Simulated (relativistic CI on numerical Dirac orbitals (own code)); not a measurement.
## Sensitivity of the levels of Rn⁴⁰⁺ to α and to the nuclear radius

These numbers are calculated, not measured: Dirac-Coulomb-Breit CI, KLI orbitals optimised for each configuration, derivatives by finite differences, unscaled Slater integrals, QED left out (own radial code, finite nucleus).

Configurations in the expansion (outside the closed core [Ar] 3d10): 4s²4p⁶4d¹⁰, 4s²4p⁶4d⁹4f, 4s²4p⁵4d¹⁰4f, 4s4p⁶4d¹⁰4f, 4s²4p⁶4d⁹5s, 4s²4p⁶4d⁹5p. Double excitations out of closed p, d and f shells are left out; levels of such configurations are missing from the list, as are those of other unlisted configurations, and high levels can miss mixing partners.

With x = (α/α₀)² − 1 an excitation energy changes as ω = ω₀ + qx; K = 2q/ω₀ is the relative enhancement. Terms are leading LS components, so labels can repeat. The field-shift factor is F = δν/δ⟨r²⟩ for the transition from the lowest level.

Lowest level 4s²4p⁶4d¹⁰ ¹S0.

```
           Level  ω₀ (cm⁻¹)  q (cm⁻¹)        K  F (GHz/fm²)
4s²4p⁶4d⁹4f ³P°0    2009137      7612  0.00758         52.1
4s²4p⁶4d⁹4f ³P°1    2038629     16850   0.0165           53
4s²4p⁶4d⁹4f ³H°5    2080864      5741  0.00552           53
4s²4p⁶4d⁹4f ³D°2    2085862     15590   0.0149         53.4
4s²4p⁶4d⁹4f ³F°3    2115214      9922  0.00938         53.2
4s²4p⁶4d⁹4f ³G°4    2122509      7967  0.00751         53.6
4s²4p⁶4d⁹4f ³H°6    2143459     82270   0.0768         58.3
4s²4p⁶4d⁹4f ¹D°2    2154285     81950   0.0761         58.1
4s²4p⁶4d⁹4f ³F°4    2193980     84520    0.077         58.4
4s²4p⁶4d⁹4f ³G°5    2212003     83670   0.0757         59.3
4s²4p⁶4d⁹4f ³D°3    2220412     83730   0.0754         59.3
4s²4p⁶4d⁹4f ³D°1    2259966    160400    0.142         62.4
4s²4p⁶4d⁹4f ³H°4    2374278    309100     0.26         69.4
```

At this charge energies of transitions that change n are usually good to better than 1 %, and those within a shell (Δn = 0) to a few per cent.
